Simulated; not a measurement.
A set of 12 reactions (ligand exchange), with CCSD(T)/CBS values in kJ/mol:

```tsv
reaction	ΔE
`[SiH3][SiH2][GaH2]` + `C#CO` → `C#CO[SiH3]` + `[SiH3][GaH2]`	-77.8
`CC[O][Sn]([F])([O]CC)[O]CC` + HCl → `CC[O][Sn]([Cl])([O]CC)[O]CC` + H–F	-39.8
`[CH3][Y]([OH])[F]` + HCl → `[CH3][Y]([F])[Cl]` + H₂O	-59.3
`N=C([SiH3])BO` + `N[SiH3]` → `OBN[SiH3]` + `N=C[SiH3]`	-108.0
`[OH][Al]([Br])[Br]` + `O[SiH3]` → `[OH][Al]([Br])[O][SiH3]` + HBr	1.5
`C[C@@]12[C@H]3[C@H]4[C@H]5[C@@H]1[TiH]45321678([OH])[C@@H]2[C@H]1[C@H]6[C@@]7(C)[C@@H]28` + HCl → `C[C@@]12[C@H]3[C@H]4[C@H]5[C@@H]1[TiH]45321678([Cl])[C@@H]2[C@H]1[C@H]6[C@@]7(C)[C@@H]28` + H₂O	-64.8
`S[CH2][GeH2][Cl]` + HBr → `[Cl][GeH2][Br]` + CH₃SH	-82.5
`[SbH2][I]` + `CC(=N)O` → `C/C(O)=[N]\[SbH2]` + HI	111.1
`O=C=[N][SnH2][F]` + H–F → `[F][SnH2][F]` + `N=C=O`	-4.3
`F[SiH](Cl)I` + HCl → `F[SiH](Cl)Cl` + HI	-17.4
`B[SiH](Cl)[SnH3]` + `OC(F)(F)F` → `FC(F)(F)[O][SnH3]` + `B[SiH2]Cl`	-6.8
`[SiH3]OB(S)Cl` + HCl → `SB(Cl)Cl` + `O[SiH3]`	46.7
```

Calculated with an electronic-structure code (gas phase, PBE0-D4/def2-TZVP geometries, no zero-point term in ΔE). CCSD(T)/CBS is the MP2 limit (def2-TZVPP, def2-QZVPP) plus CCSD(T) − MP2 in def2-TZVPP, frozen cores. This one scheme is used for every species. DFT in def2-TZVPP. B3LYP here is the variant with VWN-RPA as its local correlation; programs differ in this. HSE06 is defined as in plane-wave codes. Elements past krypton have def2 core potentials. For Br, Ga, Ge, I, Sb, Sn, Ti, Y outer-core shells are correlated without core-valence functions, which leaves a few kJ/mol of doubt a bond. Scalar relativity is left out up to krypton. One conformer a species, not always the lowest.

**Question.** Give the mean, mean absolute and largest difference (level minus CCSD(T)/CBS, kJ/mol) for: r2SCAN-D4, B97M-V, B3LYP-D4, r2SCAN0-D4, CAM-B3LYP-D4, PBE, BLYP, r2SCAN0, HSE06, RPA@PBE/def2-TZVPP, MP2/def2-SVP, CCSD/def2-SVP, HF/def2-QZVPP, HF/CBS(def2). (Best estimate.)

**Answer.** Computed: 
```
             level   mean  mean absolute  largest
         r2SCAN-D4    0.6            6.2    -15.6
            B97M-V   -2.1            6.9    -19.0
          B3LYP-D4   -0.9            4.8    -11.5
        r2SCAN0-D4   -0.2            4.8    -10.1
      CAM-B3LYP-D4   -2.3            9.1    -18.2
               PBE    5.1           11.8     33.2
              BLYP   -0.1           10.1    -26.8
           r2SCAN0   -0.2            5.7    -11.7
             HSE06    2.8            8.0     21.3
RPA@PBE/def2-TZVPP   -0.3            7.2    -18.7
      MP2/def2-SVP   -0.9            5.7     15.9
     CCSD/def2-SVP   -0.1            9.4    -16.1
     HF/def2-QZVPP  -11.4           19.8    -83.2
      HF/CBS(def2)  -11.5           19.9    -83.6
```

The largest T1 diagnostic in the set is 0.018, for `N=C=O` (customary mark 0.02).

CCSD(T)/CBS is a level of theory with its own doubt, and the functionals carry their triple-zeta basis error, so these figures describe this set and don't rank the functionals.

Wall-clock times of runs on species here (2 to 30 atoms): PBE0-D4/def2-TZVPP single point (39 runs), 0.15 to 5.5 s each on 2 to 11 threads, plus one NVIDIA H100 GPU for 4 of the runs; CCSD(T)/def2-SVP single point (39 runs), 0.1 to 32 s each on 2 to 11 threads, plus one NVIDIA H100 GPU for 4 of the runs; r2SCAN-D4/def2-TZVPP single point (39 runs), 0.45 to 7.5 s each on 2 to 11 threads, plus one NVIDIA H100 GPU for 4 of the runs; CCSD(T)/def2-QZVPP single point (9 runs), 0.75 to 49 s each on 2 to 4 threads; PBE0-D4/def2-TZVP relaxation (39 runs), 0.65 s to 3 min each on 2 to 11 threads, plus one NVIDIA H100 GPU for 4 of the runs; PBE0-D4/def2-TZVP vibrational analysis (35 runs), 0.8 s to 7.9 min each on 2 to 4 threads. They ran on various AMD EPYC, Arm Neoverse and Intel Xeon processors (where recorded). Some hosts were shared, and the program was a development build.
